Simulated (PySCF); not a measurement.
A series of derivatives of CC(=C[SiH3])C(Cl)Cl

Parent skeleton `[CH3:1][C:2](=[CH:3][SiH3:4])[CH:5]([Cl:6])[Cl:7]`; one hydrogen on atom 3 is replaced by X. Hydrogens on one atom are averaged.

- geometry from GFN2-xTB
- NMR shieldings at PBE0/pcSseg-1/GIAO
- code: PySCF 2.14.0 with density-fitted response routines
- one conformer, averaged over atoms made equivalent by symmetry, fast rotation or ring inversion, isolated molecule, non-relativistic Hamiltonian

References, each an isolated molecule treated in the same way: TMS for 13C (σ = 186.93 ppm) and 29Si (σ = 349.16 ppm) and 1H (σ = 31.72 ppm); HCl for 35Cl (σ = 949.78 ppm).

Parent (X = H): C1 22.3, C2 165.2, C3 123.4, Si4 -90.8, C5 87.9, Cl6/Cl7 283.8, H(C1) 2.34, H(Si4) 4.18, H(C5) 6.37 ppm. Effects are Δδ = δ(X) − δ(H), positive for deshielding.

(1) Give Δδ (ppm) for X = CH2SiH3, CH2Cl, F, propynyl, C(S)CH3, CH2OH, CHCl2, CHO.

(2) Which position responds most, and to which substituents?

## Answers

(1) 
| X | SMILES | C1 | C2 | C3 | Si4 | C5 | Cl6/Cl7 | H(C1) | H(Si4) | H(C5) |
| --- | --- | --- | --- | --- | --- | --- | --- | --- | --- | --- |
| CH2SiH3 | C/C(=C(\[SiH3])C[SiH3])C(Cl)Cl | -1.3 | -14.7 | +12.1 | +18.8 | -4.5 | -0.1 | -0.22 | +0.04 | +0.39 |
| CH2Cl | C/C(=C(\[SiH3])CCl)C(Cl)Cl | +0.3 | -1.7 | +11.1 | +20.1 | -4.6 | -6.3 | -0.15 | +0.09 | +0.74 |
| F | C/C(=C(/F)[SiH3])C(Cl)Cl | -8.9 | -26.0 | +39.9 | +10.3 | -7.2 | -1.3 | -0.30 | +0.16 | +0.82 |
| propynyl | CC#C/C([SiH3])=C(\C)C(Cl)Cl | -3.5 | +1.0 | -4.5 | +14.6 | +1.6 | +12.8 | +0.18 | +0.20 | -0.08 |
| C(S)CH3 | CC(=S)/C([SiH3])=C(/C)C(Cl)Cl | -3.4 | -16.4 | +31.1 | +19.6 | -3.4 | +1.1 | -0.18 | +0.10 | +0.59 |
| CH2OH | C/C(=C(\[SiH3])CO)C(Cl)Cl | +3.7 | -16.4 | +30.1 | +1.8 | -2.9 | -4.4 | -0.19 | +0.16 | -0.49 |
| CHCl2 | C/C(=C(\[SiH3])C(Cl)Cl)C(Cl)Cl | -0.1 | +0.8 | +11.9 | +19.9 | -4.1 | -8.6 | -0.15 | +0.04 | +1.39 |
| CHO | C/C(=C(/[SiH3])C=O)C(Cl)Cl | -4.8 | +7.6 | +14.7 | +0.5 | +1.5 | -0.1 | +0.32 | -0.07 | +0.62 |

(2) C3: from -4.5 ppm with propynyl to +39.9 ppm with F.

Timing: 9 timed runs behind this (PBE0/pcSseg-1 NMR shielding; inputs of 15 to 21 atoms) took 50 s to 2.4 min of wall time each (median 1.7 min), on one thread of Arm Neoverse N1. The hosts were shared with other jobs, which can slow a run.
